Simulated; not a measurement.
Problem. The table gives one normalised radial function P(r) = r R(r) (large component) of Db3+ in [Rn] 5f14 6d2 (r in bohr). All-electron calculation, Dirac Kohn-Sham, PBE, spin-unpolarised, spherical densities, finite nucleus; open shells fill j = l - 1/2 first; Fermi nuclear charge, rms radius 5.96 fm (estimated from 0.836 A^(1/3) + 0.57 fm). Program: a radial shooting solver on a logarithmic mesh with Libxc functionals.

r	P
0.00161	0.0049
0.001874	0.0064
0.002182	0.0084
0.00254	0.0109
0.002957	0.0141
0.003443	0.0182
0.004008	0.0233
0.004666	0.0298
0.005475	0.0383
0.006374	0.0482
0.007421	0.0602
0.008639	0.0744
0.01006	0.0908
0.01171	0.1091
0.01363	0.1289
0.01587	0.1491
0.01847	0.1678
0.0215	0.1825
0.02503	0.1899
0.02914	0.1860
0.03393	0.1666
0.0395	0.1282
0.04598	0.0692
0.05353	-0.0079
0.06232	-0.0955
0.07255	-0.1796
0.08446	-0.2403
0.09832	-0.2561
0.1145	-0.2100
0.1333	-0.0986
0.1551	0.0600
0.1806	0.2240
0.2102	0.3364
0.2448	0.3435
0.2849	0.2204
0.3317	-0.0095
0.3862	-0.2729
0.4496	-0.4689
0.5233	-0.5088
0.6093	-0.3562
0.715	-0.0268
0.8323	0.3528
0.969	0.6919
1.128	0.9125
1.313	0.9823
1.529	0.9137
1.78	0.7505
2.072	0.5478
2.412	0.3545
2.808	0.2018
3.269	0.0996
3.806	0.0418
4.43	0.0145
5.158	0.0041
6.004	0.0009
6.99	0.0001

Which n and l does it have? It may be an empty orbital.

Solution. n = 6, l = 1: the number of nodes gives n - l - 1 = 4, the rise at small r points to l (this Dirac orbital starts outside the nucleus as r^gamma with gamma = sqrt((l + 1)^2 - (Z/c)^2) = 1.85; the j = 3/2 orbital of l + 1 starts with the same power, but with a smaller coefficient, and then steepens), and the extent must fit the shell. The curve is that of 6p3/2; the two j differ most near the nucleus, where j = l - 1/2 has the larger amplitude, and in heavy atoms j = l - 1/2 is also the more compact. 6p3/2: eigenvalue -58.311 eV, 4 radial nodes at r = 0.0528, 0.147, 0.330, 0.723 bohr, <r> = 1.47 bohr, 90 % of the charge inside 2.11 bohr.

The calculation behind this took 0.19 s of wall time on one thread (processor not recorded).
